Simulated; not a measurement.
Consider the cleavage of the Si–Al bond: `C=[N][Al]([SiH3])[SiH3]` + `[OH][SnH3]` → `[SiH3][O][SnH3]` + `C=[N][AlH][SiH3]`.

Computed with an electronic-structure code on PBE0-D4/def2-TZVP structures; ΔE is electronic, products minus reactants. CBS: MP2 limit from def2 TZ/QZ plus the TZ coupled-cluster correction, frozen cores. Functionals use def2-TZVPP. def2 core potentials past Kr. For Sn outer-core shells are correlated without core-valence functions, which leaves a few kJ/mol of doubt a bond. Each species was taken in one conformer, which may not be the lowest.

```json
{"level": "PBE-D4", "ΔE (kJ/mol)": "-64.0", "difference from CCSD(T)/CBS": "30.0"}
{"level": "revPBE-D4", "ΔE (kJ/mol)": "-66.0", "difference from CCSD(T)/CBS": "28.0"}
{"level": "PBE-QIDH", "ΔE (kJ/mol)": "-89.3", "difference from CCSD(T)/CBS": "4.7"}
{"level": "HF/def2-SVP", "ΔE (kJ/mol)": "-116.6", "difference from CCSD(T)/CBS": "-22.6"}
{"level": "CCSD/def2-SVP", "ΔE (kJ/mol)": "-95.2", "difference from CCSD(T)/CBS": "-1.2"}
{"level": "SCS-MP2/def2-TZVPP", "ΔE (kJ/mol)": "-106.2", "difference from CCSD(T)/CBS": "-12.2"}
{"level": "CCSD(T)/def2-TZVPP", "ΔE (kJ/mol)": "-92.8", "difference from CCSD(T)/CBS": "1.2"}
{"level": "HF/CBS(def2)", "ΔE (kJ/mol)": "-126.0", "difference from CCSD(T)/CBS": "-32.0"}
{"level": "MP2/CBS(def2)", "ΔE (kJ/mol)": "-102.5", "difference from CCSD(T)/CBS": "-8.5"}
{"level": "CCSD/CBS(def2)", "ΔE (kJ/mol)": "-98.3", "difference from CCSD(T)/CBS": "-4.3"}
{"level": "CCSD(T)/CBS", "ΔE (kJ/mol)": "-94.0", "difference from CCSD(T)/CBS": "0"}
```

**Question.** What do rigid-rotor, harmonic-oscillator terms from PBE0-D4/def2-TZVP frequencies (298.15 K, 1 bar) make of the CCSD(T)/CBS value? (Estimate.)

**Answer.** Computed: ΔZPE = -4.3 kJ/mol, ΔH = -100.2 kJ/mol, ΔS = 9 J/(mol·K), ΔG = -102.8 kJ/mol. Modes under 50 cm⁻¹ make the entropy rough.

Largest T1 diagnostic among the species: 0.016.

In def2-TZVPP, CCSD(T) changes the Hartree–Fock value by +30.0 kJ/mol (the triples alone add +4.3 kJ/mol) and MP2 changes it by +21.6 kJ/mol. From BLYP to BHLYP (50 % exact exchange), in def2-TZVPP and without D4, ΔE moves by −21.4 kJ/mol.

CCSD(T)/CBS has its own doubt, a few kJ/mol and more with outer-core shells, so smaller differences from it don't rank the levels.

Wall-clock times of runs on species here (6 to 13 atoms): revPBE-D4/def2-TZVPP single point (4 runs), 0.65 to 3.2 s each; PBE-D4/def2-TZVPP single point (4 runs), 0.8 to 3 s each; PBE0-D4/def2-TZVPP single point (4 runs), 0.8 to 3.8 s each; CCSD(T)/def2-TZVPP single point (4 runs), 9 s to 3.4 min each; PBE0-D4/def2-TZVP vibrational analysis (4 runs), 21 s to 4.7 min each; PBE0-D4/def2-TZVP relaxation (4 runs), 5.5 s to 7.6 min each. They ran on 2 to 4 threads of various Arm Neoverse and Intel Xeon processors (where recorded). Some hosts were shared, and the program was a development build.
